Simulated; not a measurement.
All-electron atom: Br IV in [Ar] 3d8 4s2 4p2 4d2 (not the ground configuration). Method: scalar-relativistic Kohn-Sham, r2SCAN, spin-unpolarised, spherical densities, finite nucleus; meta-GGA in the generalised Kohn-Sham scheme; Fermi nuclear charge, rms radius 4.1629 fm; computed with a radial shooting solver on a logarithmic mesh with Libxc functionals.

Normalised radial functions P(r) = r R(r), r in bohr:

```
   r/bohr * 4s (the largest magnitude, 0.949, reaches the edge; | marks zero)
 0.004858                             |  *
 0.006326                             |  *
 0.008303                             |   *
   0.0109                             |   *
  0.01431                             |    *
  0.01863                             |    *
  0.02445                             |    *
  0.03209                             |   *
  0.04179                             |  *
  0.05485                             *
    0.072                         *   |
   0.0945                      *      |
   0.1231                    *        |
   0.1615                      *      |
    0.212                            *|
   0.2761                             |      *
   0.3624                             |             *
   0.4756                             |            *
   0.6243                             | *
   0.8129                *            |
    1.067    *                        |
    1.401  *                          |
    1.824         *                   |
    2.394                   *         |
    3.142                          *  |
    4.124                            *|
     5.37                             *
    7.049                             *
```

4s: eigenvalue -65.841 eV, 3 radial nodes at r = 0.0547, 0.223, 0.650 bohr, <r> = 1.44 bohr, 90 % of the charge inside 2.08 bohr.

Cost: the calculation behind this took 0.12 s of wall time on one thread (processor not recorded).
